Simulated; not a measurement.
Values are calculated unless marked as measured or tabulated.
The uranium ion U5+, 87 electrons, occupied as [Rn] 5f1. Code: a radial shooting solver on a logarithmic mesh with Libxc functionals. Model: Dirac Kohn-Sham, relativistic LDA (MacDonald-Vosko exchange, VWN5 correlation), spin-unpolarised, spherical densities, finite nucleus; open shells fill j = l - 1/2 first; Fermi nuclear charge, rms radius 5.8571 fm.

Normalised radial functions P(r) = r R(r) (large component), r in bohr:

```
   r/bohr * 6s1/2 (the largest magnitude, 0.845, reaches the edge; | marks zero)
0.0009786                             | *
  0.00152                             |  *
 0.002359                             |   *
 0.003634                             |   *
 0.005643                             |   *
 0.008762                             |   *
   0.0136                             |*
  0.02096                          *  |
  0.03254                       *     |
  0.05052                         *   |
  0.07845                             |    *
   0.1208                             |        *
   0.1876                       *     |
   0.2913                  *          |
   0.4523                             |             *
   0.6967                             |        *
    1.082  *                          |
     1.68  *                          |
    2.608                      *      |
    4.018                             *
```

6s1/2: eigenvalue -98.489 eV, 5 radial nodes at r = 0.0155, 0.0637, 0.164, 0.360, 0.780 bohr, <r> = 1.42 bohr, 90 % of the charge inside 2.00 bohr.

Cost: the calculation behind this took 0.2 s on one thread (processor not recorded).
